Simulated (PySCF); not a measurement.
**Spin states and ions at one geometry of ThO2**

PySCF 2.14.0, RKS BP86, Th Stuttgart RSC 1997 with ECP60, O def2-SVP; non-relativistic Hamiltonian with scalar-relativistic core potentials where named; density fitting; no spin-orbit coupling; singlets restricted, open shells unrestricted. The geometry is relaxed for charge 0, singlet, vacuum:

```xyz
3

Th    0.0550    0.5047    0.0000
O    -0.0527   -0.4838    1.6277
O    -0.0527   -0.4838   -1.6277
```

Energies count from the relaxed state; an electron taken off or put on is at rest in vacuum. Charges and spins are Mulliken's.

Question: Order these states by energy, lowest first.
A. charge +1, doublet, vacuum
B. charge 0, triplet, vacuum
C. charge -1, doublet, vacuum
D. charge 0, singlet, vacuum

Answer: C (-1.14 eV), D (0.00 eV), B (2.50 eV), A (8.79 eV).

Question: How do charge and spin on the first atom follow?

Answer: 
```json
{"state": "charge 0, singlet, vacuum", "spin squared": "0.00", "charge on Th1 (e)": "0.83", "spin on Th1 (e)": "0.00", "dipole about the centre of mass (D)": "6.48"}
{"state": "charge 0, triplet, vacuum", "spin squared": "2.00", "charge on Th1 (e)": "0.67", "spin on Th1 (e)": "1.21", "dipole about the centre of mass (D)": "2.76"}
{"state": "charge +1, doublet, vacuum", "spin squared": "0.75", "charge on Th1 (e)": "1.54", "spin on Th1 (e)": "0.16", "dipole about the centre of mass (D)": "4.81"}
{"state": "charge -1, doublet, vacuum", "spin squared": "0.75", "charge on Th1 (e)": "-0.10", "spin on Th1 (e)": "1.06", "dipole about the centre of mass (D)": "3.10"}
```

With an electron taken off (doublet) the charges change, summed by element, by Th +0.71 e, O +0.29 e. The vertical ionisation energy is 8.79 eV, against −ε(HOMO) = 5.37 eV of the relaxed state. The level lies 3.4 eV too high, as is usual for semilocal functionals and global hybrids, which keep a self-interaction error.

With an electron put on (doublet) the charges change, summed by element, by Th -0.93 e, O -0.07 e. The vertical electron affinity is 1.14 eV, against −ε(LUMO) = 2.90 eV of the relaxed state. The basis has no diffuse functions, which an added electron needs. The added electron's level lies above zero.

Open shells may have lower solutions than those found.

Time and hardware: 6 timed runs behind this (inputs of 3 atoms) took 3.8 to 48 s of wall time each (median 9.9 s), on 2 threads of AMD EPYC 9R14 (Zen 4). The hosts were shared with other jobs, which can slow a run.
